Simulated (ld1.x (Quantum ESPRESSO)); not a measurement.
**Building the PAW potential for Cm (Z = 96) (PBEsol, scalar-relativistic).**

```json
{"Element": "Cm", "Generator": "ld1.x (Quantum ESPRESSO) 7.5", "Type": "PAW", "Functional": "PBEsol", "Relativity": "scalar-relativistic", "Frozen core": "[Rn] 5f7", "Valence charge": "3", "Reference configuration": "6d1 7s2 7p0", "Partial waves": "7s (bound): rcut 2.70, rcutus 3.60 bohr; 7s channel at 1.95 Ry: rcut 2.70, rcutus 3.60 bohr; 7p (bound, empty): rcut 2.65, rcutus 3.40 bohr; 7p channel at 0.85 Ry: rcut 2.65, rcutus 3.40 bohr; 6d (bound): rcut 2.90, rcutus 3.60 bohr; 6d channel at 0.55 Ry: rcut 2.90, rcutus 3.60 bohr; 6f channel at -0.05 Ry: rcut 3.80, rcutus 4.20 bohr", "Local potential": "all-electron potential smoothed inside 2.95 bohr (lloc = -1)", "Core correction": "Bessel-smoothed model core, default radius (core density twice the valence density)", "Augmentation charge": "BG, radius 1.90 bohr"}
```

Task: Does the generator finish with these settings?

Result: No. ld1.x (Quantum ESPRESSO) 7.5 stopped with "new_paw_hamiltonian: negative rho": the spherical valence density built from the smooth waves and the augmentation charge turned negative at some radius.

Time and hardware: the calculation behind this lasted 0.32 s of wall time on one thread (processor not recorded).
